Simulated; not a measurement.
Problem. These are the eigenvalues of the occupied orbitals of an atom or ion with whole-number occupations (eV). Calculated with a radial shooting solver on a logarithmic mesh with Libxc functionals: scalar-relativistic Kohn-Sham, PBE, spin-unpolarised, spherical densities, point nucleus.

1s: -134220.2
2s: -27100.32
2p: -22376.30
3s: -8291.241
3p: -6993.436
3d: -5976.353
4s: -3378.076
4p: -2933.549
4d: -2536.405
4f: -2154.084

Which element is it, and in what charge state? The configuration may be excited.

Solution. Z = 97, berkelium, charge +44: Bk44+ in [Kr] 4d10 4f7. The list shows which subshells hold electrons but not how many an open one holds; the 1s level, -4932.5 hartree, gives Z - s = 99.3 by -(Z - s)^2/2, which with screening and relativity narrows Z to a few neighbours, and the depths of the outer levels then fix element, charge and occupations together.

Cost: the calculation behind this took 0.12 s of wall time on one thread (processor not recorded).
